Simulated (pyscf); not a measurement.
This saddle point was located with ωB97X-D3(BJ)/def2-SVP in PySCF.

```xyz
6

O     -0.0458     0.5990     0.6976
Hf    -1.8582    -0.0300     0.3923
O     -2.0841    -1.6259    -0.4797
S     -3.2134     0.9182    -1.2204
H     -2.8215    -0.7154    -1.1701
H      0.8921     0.7268     0.5519
```

Surface: singlet, charge 0. Lowest wavenumbers (cm⁻¹): 1592i, 102, 160, 292, 352.

Task: Name the species on either side of this saddle.

Result: O=Hf(OH)–SH (SMILES [O]=[Hf]([OH])[SH]) ⇌ HO–Hf(OH)=S (SMILES [OH][Hf]([OH])=[S]), a hydrogen shift read from left to right: H–S broken and H–O formed. At CCSD(T)/def2-TZVPP + ΔMP2(QZVPP) it lies +24.2 kcal/mol from the left side and +34.5 kcal/mol from the right (each side as a separately optimised minimum; on the left, the descent from the saddle ends in a slightly lower one at the DFT level). At the saddle there is also a short H–Hf contact that neither side keeps, as the hydrogen passes close to the metal on its way from S to O. This is the saddle that the search found; another between the same sides may lie lower. The CCSD(T) − MP2 part came from the unnamed code, without density fitting, on the same reference. The frozen core leaves the outer d or s,p core shells of the metals and heavy elements correlated in the MP2 and CC values, and def2-TZVPP describes them poorly, which can shift differences by a few kcal/mol. Elements past Kr carry the def2 core potentials, without spin-orbit coupling.
